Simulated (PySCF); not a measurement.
Computed magnetic data of one metal complex (SC-NEVPT2 in the d shell, PySCF, with spin-orbit coupling):

```tsv
T / K	χT / cm³ K mol⁻¹	μeff / μB
2	0.072	0.76
5	0.180	1.20
10	0.360	1.70
20	0.715	2.39
30	1.035	2.88
50	1.479	3.44
75	1.751	3.74
100	1.881	3.88
150	2.003	4.00
200	2.071	4.07
250	2.125	4.12
300	2.173	4.17
```

Powder magnetisation at 2 K: 0.03 μB at 0.5 T, 0.06 μB at 1 T, 0.13 μB at 2 T, 0.19 μB at 3 T, 0.32 μB at 5 T, 0.44 μB at 7 T.

Problem. Which of these complexes, all computed at model or optimised geometries, gave the data?
A. [Ti(NH3)5]2+ (d2, trigonal bipyramidal)
B. [NiBr4]2- (d8, tetrahedral)
C. MoBr4 (d2, tetrahedral)
D. [V(CN)5]2- (d2, square pyramidal)

Solution. B. [NiBr4]2- (d8, tetrahedral) has NEVPT2: 2S+1 = 3, 4.17 μB at 300 K, 1.70 μB at 10 K, 0.44 μB at 7 T. The others: MoBr4 (d2, tetrahedral) has NEVPT2: 2S+1 = 3, 2.68 μB at 300 K, 2.65 μB at 10 K, 1.85 μB at 7 T; [V(CN)5]2- (d2, square pyramidal) has NEVPT2: 2S+1 = 3, 2.78 μB at 300 K, 1.26 μB at 10 K, 0.43 μB at 7 T; [Ti(NH3)5]2+ (d2, trigonal bipyramidal) has NEVPT2: 2S+1 = 3, 2.86 μB at 300 K, 2.73 μB at 10 K, 1.89 μB at 7 T.

The d shell alone is too small an active space for MoBr4 (an active orbital has only 0.64 squared overlap with the free ion's shell): its levels, fitted parameters, g values and moments show what this model gives and aren't sound predictions.

The d shell alone is too small an active space for [V(CN)5]2- (an active orbital has only 0.64 squared overlap with the free ion's shell): its levels, fitted parameters, g values and moments show what this model gives and aren't sound predictions.

Timing: 4 timed runs behind this (inputs of 5 to 21 atoms) took 21 to 57 s of wall time each, on one thread of various Arm Neoverse processors. The hosts were shared with other jobs, which can slow a run.
